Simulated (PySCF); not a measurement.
Al(H)3(PH3) (AlH6P), SMILES P.[AlH3] (of its parts, which are bonded in the computed structure), neutral, multiplicity 1. Atoms are numbered in the order given.

```xyz
8

Al     0.0000     0.0000     1.3769
H      1.3824    -0.7981     1.5593
H      0.0000     1.5962     1.5593
H     -1.3824    -0.7981     1.5593
P      0.0000     0.0000    -1.1379
H      1.0714     0.6186    -1.8363
H     -1.0714     0.6186    -1.8363
H      0.0000    -1.2371    -1.8363
```

Geometry: PBE-D3(BJ)/def2-TZVP.

Level of theory: PySCF with HF/def2-TZVPD.

Mulliken values depend strongly on the basis, most of all with diffuse functions as here. ESP charges are fitted to the potential on shells at 1.4 to 2.0 van der Waals radii. Atomic charges (e):

| atom | meta-Löwdin | IAO | Mulliken | ESP fit |
|---|---|---|---|---|
| Al1 | 0.30 | 0.48 | 0.43 | 0.72 |
| H2 | -0.21 | -0.27 | -0.22 | -0.32 |
| H3 | -0.21 | -0.27 | -0.22 | -0.32 |
| H4 | -0.21 | -0.27 | -0.22 | -0.32 |
| P5 | 0.33 | 0.41 | -0.29 | 0.06 |
| H6 | 0.00 | -0.03 | 0.17 | 0.06 |
| H7 | 0.00 | -0.03 | 0.17 | 0.06 |
| H8 | 0.00 | -0.03 | 0.17 | 0.06 |
